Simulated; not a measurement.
Two structures of C$_{3}$H$_{13}$InO$_{2}$, singlet, reached by relaxing down either side of one saddle point (PBE0-D4/def2-TZVP). Energies are electronic, without zero-point energy. Basis: def2-TZVPP and def2-QZVPP; cores frozen in the correlated methods. Filled d shells of the heavier atoms are correlated. Core potentials replace the inner electrons of the atoms past krypton. The def2 sets are not built for correlating such inner shells, so the correlated values are less sure here. Extrapolation: Hartree–Fock as exp(−7.88 √X), correlation as X^−2.97. First:

In1  (-0.632, -0.347, -0.467)
C2  (1.472, -0.591, -1.033)
C3  (-1.809, 1.093, -1.575)
C4  (-1.546, -1.967, 0.656)
H5  (0.768, 1.129, 1.576)
O6  (-0.197, 0.968, 1.487)
H7  (2.639, 0.673, 0.619)
O8  (2.494, 1.196, 1.418)
H9  (1.553, -1.232, -1.915)
H10  (1.931, 0.366, -1.305)
H11  (2.052, -1.079, -0.243)
H12  (-1.230, 1.998, -1.767)
H13  (-2.117, 0.679, -2.538)
H14  (-2.708, 1.367, -1.021)
H15  (-2.422, -1.620, 1.209)
H16  (-0.838, -2.409, 1.361)
H17  (-1.878, -2.760, -0.018)
H18  (-0.476, 0.502, 2.280)
H19  (2.941, 2.034, 1.275)
(Å)

Second:

In1  (-0.647, 0.224, 0.255)
C2  (2.134, -1.001, -1.531)
C3  (-1.314, 1.517, -1.317)
C4  (-0.830, -1.822, 0.854)
H5  (-0.401, 1.449, 2.279)
O6  (-1.388, 1.301, 2.277)
H7  (2.233, -0.483, -0.576)
O8  (0.950, 1.072, 1.294)
H9  (1.429, -0.473, -2.175)
H10  (3.105, -1.034, -2.026)
H11  (1.781, -2.018, -1.360)
H12  (-0.474, 1.783, -1.961)
H13  (-2.087, 1.050, -1.926)
H14  (-1.715, 2.430, -0.874)
H15  (-1.815, -2.012, 1.283)
H16  (-0.066, -2.039, 1.602)
H17  (-0.693, -2.493, 0.006)
H18  (-1.595, 0.749, 3.036)
H19  (1.393, 1.801, 0.858)
(Å)

Task: Which bonds change from the first to the second?

Result: C₃H₁₁InO ([CH3][In]([CH3])([CH3])[OH2]) + H₂O → C₂H₉InO₂ ([CH3][In]([CH3])([OH])[OH2]) + CH₄; bonds formed: In1–O8, C2–H7; bonds broken: In1–C2, H7–O8.

Task: Give the saddle point's structure and its height above each. (An estimate is asked for; the value comes from the calculation.)

Result: The calculation gives: 22.66 kcal/mol above the first and 37.32 kcal/mol above the second (CCSD(T) at an estimated basis limit (MP2 extrapolated from triple and quadruple zeta, plus CCSD(T) − MP2 in triple zeta)).
```xyz
19
angstrom
In -0.4421 -0.0677 -0.1912
C 1.7080 -0.7606 -1.1475
C -1.2464 1.4929 -1.4103
C -0.9738 -1.9133 0.7549
H 0.0146 1.1288 2.1033
O -0.9587 1.0773 2.0952
H 1.6508 0.1984 -0.0362
O 1.4233 0.9274 0.8662
H 1.0854 -1.0371 -2.0102
H 2.5562 -0.2266 -1.5904
H 2.0778 -1.6919 -0.7126
H -0.4854 1.8604 -2.1006
H -2.1045 1.1451 -1.9875
H -1.5708 2.3105 -0.7639
H -1.9829 -1.8716 1.1676
H -0.2651 -2.1154 1.5601
H -0.9212 -2.7370 0.0414
H -1.2063 0.4640 2.7920
H 1.6410 1.8167 0.5696
```

The search had been set up for a ligand exchange through a proton shuttle (forming In1–O6, H5–O8, C2–H7, breaking In1–C2, H5–O6, H7–O8); from that guess it ended on this step instead.

The T1 diagnostic stays at or below 0.013.

Labels in which every atom is bracketed show which atoms are joined, not bond orders.

For scale, one of the runs: CCSD(T)/def2-TZVPP, 387 basis functions, launched by `dft run in.yaml --threads 4 --pin off --events-out ev --progress --plain --max-ram 66560MiB --backend cuda --devices 0, --max-vram 37GiB`. The run took 41 s on 4 CPU threads of an AMD EPYC 7R13 and a share of one NVIDIA H100 (shared host), with 1.6 GiB of host memory at its peak.
